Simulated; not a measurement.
Values are calculated unless marked as measured or tabulated.
Species: Pb III. Configuration: [Xe] 4f14 5d9.5 6s2 5f0.5 (fractional occupations, a model configuration). Code: a radial shooting solver on a logarithmic mesh with Libxc functionals. Model: Dirac Kohn-Sham, exchange-only LDA, spin-unpolarised, spherical densities, finite nucleus; open shells fill j = l - 1/2 first; Fermi nuclear charge, rms radius 5.5012 fm.

Radial electron density D(r) = 4 pi r^2 rho(r):

```
   r/bohr * D(r) (the largest magnitude, 151, reaches the edge; | marks zero)
0.0008504 |   *
 0.001181 |     *
 0.001639 |        *
 0.002293 |             *
 0.003183 |                    *
 0.004419 |                            *
 0.006135 |                                    *
 0.008516 |                                         *
  0.01182 |                                           *
  0.01641 |                                       *
  0.02297 |                                      *
  0.03188 |                                             *
  0.04426 |                                                      *
  0.06143 |                                                    *
  0.08528 |                                           *
   0.1184 |                                                 *
   0.1643 |                                               *
     0.23 |                              *
   0.3192 |                                 *
   0.4432 |                            *
   0.6152 |             *
    0.854 |        *
    1.186 |     *
    1.646 | *
    2.303 |*
    3.197 *
    4.438 *
    6.161 *
    8.552 *
    11.87 *
    16.48 *
```

D(r) has 4 maxima, at r = 0.0107, 0.0495, 0.137, 0.351 bohr, and minima at 0.0212, 0.0881, 0.251 bohr, inside which lie 2.03, 11.04, 30.13 electrons.

Cost: the calculation behind this needed 0.23 s of wall time on one thread (processor not recorded).
